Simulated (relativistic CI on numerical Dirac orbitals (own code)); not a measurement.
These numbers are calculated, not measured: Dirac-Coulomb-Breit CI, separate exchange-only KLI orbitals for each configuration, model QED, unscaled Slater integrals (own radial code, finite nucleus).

The strongest absorption lines from the ground level of an ion, among the configurations computed and to levels below about 1640 eV (vacuum wavelength in nm, gf): 0.84896 (0.57), 1.3657 (4), 1.3771 (0.97), 1.4254 (1.1), 2.7027 (3.9), 2.8800 (1.1), 2.9384 (1.9), 3.0506 (0.59).

Question: Which ion is it?
A. Cf61+
B. Rf65+
C. Rf67+
D. Rf69+

Answer: C. Rf67+ has 37 electrons and the ground level 4s²4p⁶4d ²D3/2; the strongest line goes to 4s²4p⁵4d² ²D°3/2. The pattern of lines fixes the number of electrons, and along that sequence the line energies rise steadily with the charge (about as its square where n changes within one kind of shell, about linearly where n is kept but much faster in heavy ions where fine structure, which grows about as Z⁴, sets the gap, and irregularly where shells cross), which fixes Z. Configurations outside the model, such as inner-shell arrays, can give stronger lines. At this charge energies of transitions that change n are usually good to better than 1 %, and those within a shell (Δn = 0) to a few per cent.

LS names give the leading component of a level, which can be under half, so a name can repeat, a term be missing and a line seem to break the LS rules.

Cost: the run behind this took 4.1 s of wall time on one thread of Intel Xeon Platinum 8259CL (Skylake/Cascade Lake). The host was shared with other jobs.
